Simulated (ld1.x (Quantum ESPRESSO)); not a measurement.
# Building the RRKJ potential for platinum (Pt) (PBE, scalar-relativistic).

Input for ld1.x (Quantum ESPRESSO) 7.5:

```
&input
   title='Pt', zed=78., rel=1, dft='PBE', iswitch=3,
   config='[Xe] 4f14 5d10 6s0 6p0',
   nld=3, rlderiv=2.05, eminld=-6.0, emaxld=5.0, deld=0.02
 /
 &inputp
   pseudotype=2, tm=.false., lloc=2,
   nlcc=.true., rcore=0.80,
   file_pseudopw='Pt.UPF', file_wfcaegen='ae.wfc', file_wfcncgen='nc.wfc', file_beta='beta', file_chi='chi'
 /
3
6S  1  0   0.00   0.00  1.90  1.90  0.0
5P  2  1   6.00   0.00  1.20  1.20  0.0
5D  3  2  10.00   0.00  1.65  1.65  0.0
 &test
   configts(1)='5p6 5d10 6s0 6p0'
 /
```

Command:

```bash
ld1.x < Pt.in > Pt.out
```

The program printed (shortened: banner, matrices, multipoles, cross overlaps and the repeated all-electron block are left out):

```
[... start of the log left out ...]
     s(3P/3P) =  1.000000  <r> =   0.1882  <r2> =    0.0411  r(max) =   0.1726
     s(4S/4S) =  1.000000  <r> =   0.4150  <r2> =    0.1944  r(max) =   0.3890
     s(4P/4P) =  1.000000  <r> =   0.4419  <r2> =    0.2219  r(max) =   0.4089
     s(3D/3D) =  1.000000  <r> =   0.1704  <r2> =    0.0340  r(max) =   0.1396
     s(5S/5S) =  1.000000  <r> =   0.9537  <r2> =    1.0213  r(max) =   0.8657
     s(5P/5P) =  1.000000  <r> =   1.1084  <r2> =    1.3927  r(max) =   0.9810
     s(4D/4D) =  1.000000  <r> =   0.4682  <r2> =    0.2534  r(max) =   0.4193
     s(4F/4F) =  1.000000  <r> =   0.5163  <r2> =    0.3250  r(max) =   0.3842
     s(5D/5D) =  1.000000  <r> =   1.7721  <r2> =    3.8972  r(max) =   1.2754
     s(6S/6S) =  1.000000  <r> =   3.0454  <r2> =   10.7676  r(max) =   2.4432
     s(6P/6P) =  1.000000  <r> =   5.6035  <r2> =   38.6714  r(max) =   4.0281

     ------------------------ End of All-electron run ------------------------

     --------------------- Generating NC pseudopotential ---------------------

      Generating local pot.: lloc=2, matching radius rcloc =   1.6500

      Computing core charge for nlcc:

       r > 0.80 : true rho core
       r < 0.80 : rho core = a sin(br)/r    a=  39.30  b=   3.26

      Integrated core pseudo-charge :  13.82
     Message from routine compute phi:
     negative determinant

      ld=   0.608041 f2ae  0.899390 faenor  0.136495
           0        1278        1277   98.819126424468294

 %%%%%%%%%%%%%%%%%%%%%%%%%%%%%%%%%%%%%%%%%%%%%%%%%%%%%%%%%%%%%%%%%%%%%%%%%%%%%%
     Error in routine compute_chi (1):
     n is too large
 %%%%%%%%%%%%%%%%%%%%%%%%%%%%%%%%%%%%%%%%%%%%%%%%%%%%%%%%%%%%%%%%%%%%%%%%%%%%%%

     stopping ...
```

The run stopped because the Bessel-function wave could not be built (negative determinant in compute_phi), and the routine for χ then failed on it.

The run took about 0.16 s on one core of a shared server CPU.
